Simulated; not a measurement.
Reactions of CH9PSi2 (`[SiH3]C[SiH2]P`).

Calculated with an electronic-structure code (gas phase, PBE0-D4/def2-TZVP geometries, no zero-point term in ΔE). CCSD(T)/CBS adds triple-zeta CCSD(T) − MP2 to the extrapolated MP2 energy (def2 sets, frozen cores). This one scheme is used for every species. Elements past krypton have def2 core potentials. For In outer-core shells are correlated without core-valence functions, which leaves a few kJ/mol of doubt a bond. Each species was taken in one conformer, which may not be the lowest.

Task: Order these by ΔE at CCSD(T)/CBS, lowest first. (Best estimate.)
A. `[SiH3]C[SiH2]P` + `NCF` → `FCN[SiH3]` + `C[SiH2]P`
B. `[SiH3]C[SiH2]P` + `[NH2][Al]([F])[F]` → `[NH2][Al]([F])[PH2]` + `F[SiH2]C[SiH3]`
C. `[SiH3]C[SiH2]P` + `[OH][In]([F])[F]` → `[F][In]([F])[O][SiH3]` + `C[SiH2]P`
D. `[SiH3]C[SiH2]P` + CH₃OH → `COC[SiH2]P` + SiH₄
E. `[SiH3]C[SiH2]P` + `C#CSC` → `CSP` + `C#C[SiH2]C[SiH3]`
F. `[SiH3]C[SiH2]P` + HCl → `[SiH3]C[SiH2]Cl` + PH₃
G. `[SiH3]C[SiH2]P` + BH₃ → `B[SiH2]C[SiH3]` + PH₃

Result: C (-92.8 kJ/mol), F (-78.9 kJ/mol), E (-55.1 kJ/mol), A (-35.3 kJ/mol), B (+18.5 kJ/mol), G (+42.2 kJ/mol), D (+100.6 kJ/mol).

Largest T1 diagnostic: 0.018, for `[OH][In]([F])[F]`.

Wall-clock times of runs on species here (2 to 14 atoms): PBE0-D4/def2-TZVP relaxation (20 runs), 0.65 to 43 s each; PBE0-D4/def2-TZVP vibrational analysis (17 runs), 1.5 s to 3.5 min each. They ran on 2 to 4 threads of various AMD EPYC, Arm Neoverse and Intel Xeon processors (where recorded). Some hosts were shared, and the program was a development build.
